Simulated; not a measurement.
The numbers below are computed, except where a source is named.
Coulomb parameter of the 5f shell of the americium ion Am+ in the model configuration [Rn] 5f7 7s1, as a second difference U = [E(n + 0.5) + E(n - 0.5) - 2 E(n)] / (0.5)^2 with all orbitals relaxed. "Bare": the charge of the atom changes with n. "Screened": the 7s shell takes up the change at fixed total charge, which measures U(5f,5f) + U(7s,7s) - 2 U(5f,7s). Code: a radial shooting solver on a logarithmic mesh with Libxc functionals. Model: scalar-relativistic Kohn-Sham, BLYP, spin-unpolarised, spherical densities, finite nucleus; Fermi nuclear charge, rms radius 5.9048 fm.

case	configuration	E - E(n) (eV)
start	[Rn] 5f7 7s1	0.000
bare +0.5	[Rn] 5f7.5 7s1	-2.996
bare -0.5	[Rn] 5f6.5 7s1	5.792
screened +0.5	[Rn] 5f7.5 7s0.5	0.577
screened -0.5	[Rn] 5f6.5 7s1.5	0.220

U(bare) = 11.184 eV, U(screened by 7s) = 3.188 eV, against the Slater integral F0(5f,5f) = 18.651 eV with frozen orbitals.

Run times: 5 timed runs behind this took 0.13 to 0.16 s of wall time each (median 0.14 s), on one thread (processor not recorded).
